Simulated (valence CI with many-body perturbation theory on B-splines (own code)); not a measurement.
Results of a calculation; reference values are marked as such.
# Basis-set convergence for Fm61+

Method: valence CI with perturbative core correlation (CI+MBPT): three valence electrons over a frozen Dirac-Fock core [Kr], radial functions for each j: 7 s, 7 p, 8 d, 6 f, 4 g, 1 h, with the one-electron correlation potential Σ1, the two-electron term Σ2, the three-electron term Σ3, Breit, model QED; selected CI, second order for the rest, scaled by the run's own slope (own B-spline code, finite nucleus).

No measured spectrum was set against this ion. As an estimate, large intervals hold to a few tenths of a per cent, small ones and those within an open d or f shell to about a per cent. The list stops below the first excitations out of the core. Only levels of the ground parity were solved; by the run's estimate the other parity begins above the list, which can be wrong where configurations are misplaced.

The reference run has the lowest level (4d3/2^3) J=3/2 and an ionisation energy of 4071.82 eV. Its largest variational space holds 4826 state functions.

Levels are named by their leading jj configuration (3d3/2^4 stands for four electrons in 3d with j = 3/2), which in mixed levels can hold well under half, so a name can repeat and another be missing. Letters in brackets count levels of one name in rising energy.

Changed runs:
A. basis 6 s, 6 p, 5 d, 5 f, 1 g
B. basis 5 s, 5 p, 4 d, 4 f

Excitation energies of the reference run in cm⁻¹, and shifts in cm⁻¹:

| Level | Reference | A | B |
| --- | --- | --- | --- |
| (4d3/2^2 4d5/2) J=5/2 [a] | 686937 | -202 | -585 |
| (4d3/2^2 4d5/2) J=3/2 | 712744 | -166 | -243 |
| (4d3/2^2 4d5/2) J=9/2 | 737068 | +7.0 | +197 |
| (4d3/2^2 4d5/2) J=7/2 | 739743 | -22 | +98 |
| (4d3/2^2 4d5/2) J=1/2 | 740210 | -86 | +103 |
| (4d3/2^2 4d5/2) J=5/2 [b] | 857159 | +116 | +803 |
| (4d3/2 4d5/2^2) J=7/2 [a] | 1415520 | -213 | -576 |
| (4d3/2 4d5/2^2) J=9/2 | 1442250 | -134 | -244 |
| (4d3/2 4d5/2^2) J=3/2 [a] | 1462120 | -116 | -199 |
| (4d3/2 4d5/2^2) J=1/2 | 1477320 | -58 | +208 |
| (4d3/2 4d5/2^2) J=5/2 [a] | 1477830 | -137 | -100 |
| (4d3/2 4d5/2^2) J=11/2 | 1487510 | +13 | +377 |
| Ionisation energy (eV) | 4071.82 | -0.05 | -0.13 |

Run times: 3 timed runs behind this took 31 to 39 s of wall time each, on one thread of Arm Neoverse V1. The hosts were shared, so the times are rough.
